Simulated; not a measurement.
Results of a calculation; reference values are marked as such.
Question: The nobelium ion No4+, configuration [Rn] 5f12. Code: a radial shooting solver on a logarithmic mesh with Libxc functionals. Model: scalar-relativistic Kohn-Sham, PBE, spin-unpolarised, spherical densities, finite nucleus; Fermi nuclear charge, rms radius 5.9 fm (estimated from 0.836 A^(1/3) + 0.57 fm). Some entries of the table are withheld. Estimate them.

orbital,occ.,eigenvalue (eV),<r^2> (bohr^2),<1/r> (bohr^-1)
1s,2,-149988.4,0.0001927,149.8
2s,2,(1),0.002838,35.39
2p,6,-23306.91,0.002706,27.63
3s,2,-7658.442,0.01824,12.89
3p,6,(2),0.02052,10.75
3d,10,-4858.861,0.01727,9.832
4s,2,-2097.328,0.08241,5.651
4p,6,-1571.834,0.09938,4.814
4d,10,-1120.671,(3),4.337
4f,14,-670.3795,0.1005,(4)
5s,2,-522.9037,0.3324,2.629
5p,6,-353.1815,0.4317,2.220
5d,10,-196.8624,0.5766,1.872
6s,2,(5),(6),1.132
6p,6,-69.5734,2.393,0.8840
5f,12,-53.9968,1.130,1.351

Answer: 
(1) 2s eigenvalue (eV): -29263.37
(2) 3p eigenvalue (eV): -6042.511
(3) 4d <r^2> (bohr^2): 0.1073
(4) 4f <1/r> (bohr^-1): 3.997
(5) 6s eigenvalue (eV): -110.4665
(6) 6s <r^2> (bohr^2): 1.548

The run behind this took 0.22 s on one thread (processor not recorded).
